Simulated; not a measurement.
Species: He II. Configuration: 1s0.75 2p0.25 (fractional occupations, a model configuration). All-electron calculation, scalar-relativistic Kohn-Sham, PBE, spin-unpolarised, spherical densities, finite nucleus; Gaussian nuclear charge, rms radius 1.6755 fm; without spin polarisation the odd electron is poorly described. Program: a radial shooting solver on a logarithmic mesh with Libxc functionals.

Radial electron density D(r) = 4 pi r^2 rho(r):

```
   r/bohr * D(r) (the largest magnitude, 0.803, reaches the edge; | marks zero)
  0.07375 |      *
  0.08118 |       *
  0.08936 |        *
  0.09836 |          *
   0.1091 |            *
   0.1201 |              *
   0.1322 |                *
   0.1456 |                   *
   0.1615 |                      *
   0.1778 |                         *
   0.1957 |                            *
   0.2154 |                               *
   0.2371 |                                   *
   0.2631 |                                       *
   0.2896 |                                          *
   0.3188 |                                             *
   0.3509 |                                                *
   0.3894 |                                                   *
   0.4286 |                                                     *
   0.4718 |                                                      *
   0.5194 |                                                      *
   0.5763 |                                                     *
   0.6344 |                                                   *
   0.6983 |                                                *
   0.7686 |                                            *
   0.8529 |                                       *
   0.9388 |                                  *
    1.033 |                             *
    1.138 |                        *
    1.262 |                   *
    1.389 |               *
    1.529 |           *
    1.684 |         *
    1.853 |       *
    2.056 |      *
    2.263 |     *
    2.491 |     *
    2.743 |    *
    3.043 |    *
     3.35 |   *
    3.687 |   *
    4.059 |  *
    4.504 | *
    4.957 | *
    5.457 |*
    6.007 |*
    6.665 *
    7.337 *
    8.076 *
     8.89 *
    9.864 *
```

D(r) has 1 maximum, at r = 0.499 bohr.

The calculation behind this needed 0.05 s of wall time on one thread of Arm Neoverse N1. The host was shared with other jobs.
